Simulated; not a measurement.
Spin states of [bromine monochloride]+, started from a rough parent molecule geometry. Each multiplicity (2, 4) was relaxed separately from this start (or a copy with other small noise):

```xyz
2

Cl     1.0928     0.0217    -0.0128
Br    -1.0928    -0.0217     0.0128
```

Charge 1. Energies are electronic, without zero-point terms. Only these multiplicities were tried. The multiplicity alone is fixed; the spatial state is the one that the search reached.

**Question.** What spin state does B3LYP (VWN5)/def2-TZVP (unrestricted) prefer here?

**Answer.** Doublet < quartet. The doublet lies lowest; the quartet follows 40.2 kcal/mol above it.

```json
[
 {"state": "doublet", "ΔE (kcal/mol)": "0.0", "<S²>": "0.75", "point group": "C∞v", "bonding": "same bonds", "Hessian": "minimum"},
 {"state": "quartet", "ΔE (kcal/mol)": "40.2", "<S²>": "3.76", "point group": "C∞v", "bonding": "same bonds", "Hessian": "minimum"}
]
```

- doublet: Distances (Å): Cl1–Br2 2.069.
- quartet: Distances (Å): Cl1–Br2 2.426.
